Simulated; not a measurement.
A set of 12 reactions (hydrogenolysis), with CCSD(T)/CBS values in kJ/mol:

| reaction | ΔE |
| --- | --- |
| `CCC([SiH3])Cl` + H₂ → `CC([SiH3])Cl` + CH₄ | -65.3 |
| `[F][GeH]1[CH2][B]1[SiH3]` + H₂ → `[F][GeH]1[BH][CH2]1` + SiH₄ | -15.6 |
| `CC(O)(Cl)CF` + H₂ → `CC(Cl)CF` + H₂O | -80.0 |
| `C[Si](C)(C)[CH2][In]([Cl])[Cl]` + H₂ → `C[SiH](C)C` + `[CH3][In]([Cl])[Cl]` | 5.4 |
| `C[Si](F)(S)Br` + H₂ → `C[SiH](F)S` + HBr | 83.1 |
| `B[CH2][Al]([CH3])[SiH3]` + H₂ → `[CH3][AlH][SiH3]` + `BC` | 24.8 |
| `C/N=C(/O)S` + H₂ → `C/N=C/S` + H₂O | -45.8 |
| `BC(O)CF` + H₂ → `BCO` + `CF` | -43.2 |
| `CC[Si](O)(F)F` + H₂ → `CC[SiH](F)F` + H₂O | 102.0 |
| `OB(O[SiH3])O[SiH3]` + H₂ → `[SiH3]OBO[SiH3]` + H₂O | 104.3 |
| `CC[N]([GeH3])[SiH](C)C` + H₂ → `C[SiH2]C` + `CC[NH][GeH3]` | 46.3 |
| `CC[Si](O)(F)F` + H₂ → `CC[SiH](O)F` + H–F | 146.4 |

Isolated molecules relaxed with PBE0-D4/def2-TZVP; ΔE leaves out vibrations. CCSD(T)/CBS is the MP2 limit (def2-TZVPP, def2-QZVPP) plus CCSD(T) − MP2 in def2-TZVPP, frozen cores. This one scheme is used for every species. Double bonds are as drawn, so ΔE can hold a change between cis and trans. DFT in def2-TZVPP. HSE06 is defined as in plane-wave codes. def2 core potentials past Kr. For Br, Ge, In outer-core shells are correlated without core-valence functions, which leaves a few kJ/mol of doubt a bond. Scalar relativity is left out up to krypton. One conformer a species, not always the lowest. Close contacts that the SMILES don't draw, and that count in the energies: O···B 1.70 Å in `BC(O)CF`; O···B 1.68 Å in `BCO`.

Question: Give the mean, mean absolute and largest difference (level minus CCSD(T)/CBS, kJ/mol) for: LDA (SPW92), HSE06-D4, ωB97X-V, revPBE, HSE06, BHLYP, LC-ωPBE, RPA@PBE/def2-TZVPP, HF/def2-SVP, MP2/def2-SVP, CCSD(T)/def2-SVP, HF/def2-TZVPP, SCS-MP2/def2-QZVPP, MP2/CBS(def2). (Estimate.)

Answer: the program gave:
```json
{"level": "LDA (SPW92)", "mean": "6.5", "mean absolute": "9.6", "largest": "32.7"}
{"level": "HSE06-D4", "mean": "-0.7", "mean absolute": "4.5", "largest": "11.6"}
{"level": "ωB97X-V", "mean": "-1.0", "mean absolute": "5.7", "largest": "12.2"}
{"level": "revPBE", "mean": "-10.4", "mean absolute": "12.0", "largest": "-37.0"}
{"level": "HSE06", "mean": "-7.0", "mean absolute": "8.6", "largest": "-24.8"}
{"level": "BHLYP", "mean": "-12.6", "mean absolute": "13.6", "largest": "-35.5"}
{"level": "LC-ωPBE", "mean": "-6.9", "mean absolute": "8.3", "largest": "-22.6"}
{"level": "RPA@PBE/def2-TZVPP", "mean": "-2.4", "mean absolute": "4.4", "largest": "-13.7"}
{"level": "HF/def2-SVP", "mean": "-22.2", "mean absolute": "24.8", "largest": "-51.5"}
{"level": "MP2/def2-SVP", "mean": "3.1", "mean absolute": "9.8", "largest": "25.6"}
{"level": "CCSD(T)/def2-SVP", "mean": "-2.4", "mean absolute": "12.8", "largest": "-22.8"}
{"level": "HF/def2-TZVPP", "mean": "-21.0", "mean absolute": "21.6", "largest": "-48.6"}
{"level": "SCS-MP2/def2-QZVPP", "mean": "-1.4", "mean absolute": "2.1", "largest": "-4.6"}
{"level": "MP2/CBS(def2)", "mean": "5.1", "mean absolute": "5.3", "largest": "12.2"}
```

The largest T1 diagnostic in the set is 0.014, for `C/N=C(/O)S` (customary mark 0.02).

CCSD(T)/CBS is a level of theory with its own doubt, and the functionals carry their triple-zeta basis error, so these figures describe this set and don't rank the functionals.

Wall-clock times of runs on species here (2 to 22 atoms): LC-wPBE/def2-TZVPP single point (23 runs), 0.55 to 13 s each on 2 to 5 threads, plus one NVIDIA H100 GPU for 2 of the runs; PBE0-D4/def2-TZVPP single point (33 runs), 0.05 to 24 s each on 2 to 5 threads, plus one NVIDIA H100 GPU for 2 of the runs; CCSD(T)/def2-QZVPP single point (8 runs), 0.15 to 16 s each on 2 threads, plus one NVIDIA H100 GPU for one of the runs; wB97X-V/def2-TZVPP single point (33 runs), 0.15 to 16 s each on 2 to 5 threads, plus one NVIDIA H100 GPU for 2 of the runs; MP2/def2-QZVPP single point (25 runs), 6.5 to 40 s each on 2 to 5 threads, plus one NVIDIA H100 GPU for 3 of the runs; PBE0-D4/def2-TZVP vibrational analysis (31 runs), 0.15 s to 4.1 min each on 2 to 4 threads, plus one NVIDIA H100 GPU for one of the runs. They ran on various AMD EPYC, Arm Neoverse and Intel Xeon processors (where recorded). Some hosts and some GPUs were shared with other jobs. The program was a development build.
